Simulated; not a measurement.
Q: Ac6+, 83 electrons, occupied as [Hg] 6p3. All-electron calculation, Dirac Kohn-Sham, PBE, spin-unpolarised, spherical densities, finite nucleus; open shells are shared between the two j in proportion to 2j + 1; Fermi nuclear charge, rms radius 5.6697 fm. Program: a radial shooting solver on a logarithmic mesh with Libxc functionals.

Spin-orbit splittings of the eigenvalues, e(l+1/2) - e(l-1/2), with zeta = 2 splitting/(2l+1) and mean radii in bohr:

shell  occ.  splitting (eV)  zeta (eV)  <r> j=l-1/2  <r> j=l+1/2
2p        6            3250       2166      0.04833      0.05815
3p        6           742.0      494.7       0.1455       0.1632
3d       10           153.1      61.24       0.1410       0.1463
4p        6           190.1      126.7       0.3365       0.3723
4d       10           35.26      14.10       0.3709       0.3818
4f       14           8.884      2.538       0.3759       0.3814
5p        6               ?          ?       0.7467       0.8256
5d       10           6.285      2.514       0.9365       0.9643
6p        3           8.589      5.726        1.668        1.828

Estimate the 5p splitting.

A: 42.82 eV (zeta = 28.54 eV).

The calculation behind this needed 0.19 s of wall time on one thread (processor not recorded).
